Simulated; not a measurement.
The uranium ion U3+, configuration [Rn] 5f3. Method: Dirac Kohn-Sham, PBE, spin-unpolarised, spherical densities, point nucleus; open shells fill j = l - 1/2 first; computed with a radial shooting solver on a logarithmic mesh with Libxc functionals.

Unscreened Slater integrals over Kohn-Sham orbitals (cm^-1). Large and small components are both included. Empty in this configuration: 5f7/2.

integral          value
F0(5f5/2,5f5/2)  142580
F2(5f5/2,5f5/2)   70177
F4(5f5/2,5f5/2)   45402
F0(5f5/2,6p3/2)  118360
F2(5f5/2,6p3/2)   54023
G2(5f5/2,6p3/2)   37683
G4(5f5/2,6p3/2)   27577
F0(5f5/2,6p1/2)  128560
G2(5f5/2,6p1/2)   48087
F0(5f5/2,6s1/2)  137010
G3(5f5/2,6s1/2)   45840
F0(5f5/2,5f7/2)  140860
F2(5f5/2,5f7/2)   69258
F4(5f5/2,5f7/2)   44777
G2(5f5/2,5f7/2)   69189
G4(5f5/2,5f7/2)   44742
G6(5f5/2,5f7/2)   32667
F0(6p3/2,6p3/2)  106860
F2(6p3/2,6p3/2)   58737
F0(6p3/2,6p1/2)  112960
G2(6p3/2,6p1/2)   58690
F0(6p3/2,6s1/2)  117510
G1(6p3/2,6s1/2)   70031
F0(6p3/2,5f7/2)  117480
F2(6p3/2,5f7/2)   54257
G2(6p3/2,5f7/2)   38727
G4(6p3/2,5f7/2)   28204
F0(6p1/2,6p1/2)  120810
F0(6p1/2,6s1/2)  126850
G1(6p1/2,6s1/2)   87184
F0(6p1/2,5f7/2)  127420
G4(6p1/2,5f7/2)   34881
F0(6s1/2,6s1/2)  134220
F0(6s1/2,5f7/2)  135610
G3(6s1/2,5f7/2)   46098
F0(5f7/2,5f7/2)  139200
F2(5f7/2,5f7/2)   68412
F4(5f7/2,5f7/2)   44212
F6(5f7/2,5f7/2)   32271

Time and hardware: the calculation behind this took 0.23 s (wall time) on one thread (processor not recorded).
